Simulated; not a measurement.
Results of a calculation; reference values are marked as such.
Valence configurations of Fm (all share [Rn]). Code: a radial shooting solver on a logarithmic mesh with Libxc functionals. Model: Dirac Kohn-Sham, BLYP, spin-unpolarised, spherical densities, point nucleus; open shells fill j = l - 1/2 first. Energies are relative to 5f12 7s2; eigenvalues in eV.

[
 {"valence": "5f12 7s2", "E (eV)": "0.000", "e(5f5/2)": "-5.582", "e(5f7/2)": "-3.634", "e(6d3/2)": "-", "e(7p1/2)": "-", "e(7p3/2)": "-"},
 {"valence": "5f10 7s2 7p2", "E (eV)": "16.163", "e(5f5/2)": "-19.336", "e(5f7/2)": "-17.166", "e(6d3/2)": "-", "e(7p1/2)": "-3.104", "e(7p3/2)": "-"},
 {"valence": "5f10 7p4", "E (eV)": "28.022", "e(5f5/2)": "-22.845", "e(5f7/2)": "-20.669", "e(6d3/2)": "-", "e(7p1/2)": "-4.665", "e(7p3/2)": "-2.998"},
 {"valence": "5f10 7s1 7p3", "E (eV)": "21.878", "e(5f5/2)": "-21.155", "e(5f7/2)": "-18.982", "e(6d3/2)": "-", "e(7p1/2)": "-3.932", "e(7p3/2)": "-2.443"},
 {"valence": "5f9 7p5", "E (eV)": "49.231", "e(5f5/2)": "-30.829", "e(5f7/2)": "-28.542", "e(6d3/2)": "-", "e(7p1/2)": "-5.849", "e(7p3/2)": "-3.740"},
 {"valence": "5f12.5 7s1.5", "E (eV)": "0.641", "e(5f5/2)": "-3.255", "e(5f7/2)": "-1.361", "e(6d3/2)": "-", "e(7p1/2)": "-", "e(7p3/2)": "-"},
 {"valence": "5f11 6d1 7s2", "E (eV)": "4.580", "e(5f5/2)": "-9.968", "e(5f7/2)": "-7.915", "e(6d3/2)": "-1.732", "e(7p1/2)": "-", "e(7p3/2)": "-"},
 {"valence": "5f12 7s1 7p1", "E (eV)": "2.900", "e(5f5/2)": "-6.922", "e(5f7/2)": "-4.971", "e(6d3/2)": "-", "e(7p1/2)": "-1.791", "e(7p3/2)": "-"},
 {"valence": "5f11.5 7s2 7p0.5", "E (eV)": "1.883", "e(5f5/2)": "-8.872", "e(5f7/2)": "-6.868", "e(6d3/2)": "-", "e(7p1/2)": "-1.731", "e(7p3/2)": "-"}
]

NIST lists [Rn] 5f12 7s2 as the ground configuration; this level of theory agrees among the configurations tried. The energies are those of spherical spin-averaged densities, not of single terms. No valid solution was reached for [Rn] 5f13 7s1.

Time and hardware: 10 timed runs behind this (1 unconverged or failed) lasted 0.33 to 3.6 s of wall time each (median 0.35 s), on one thread (processor not recorded).
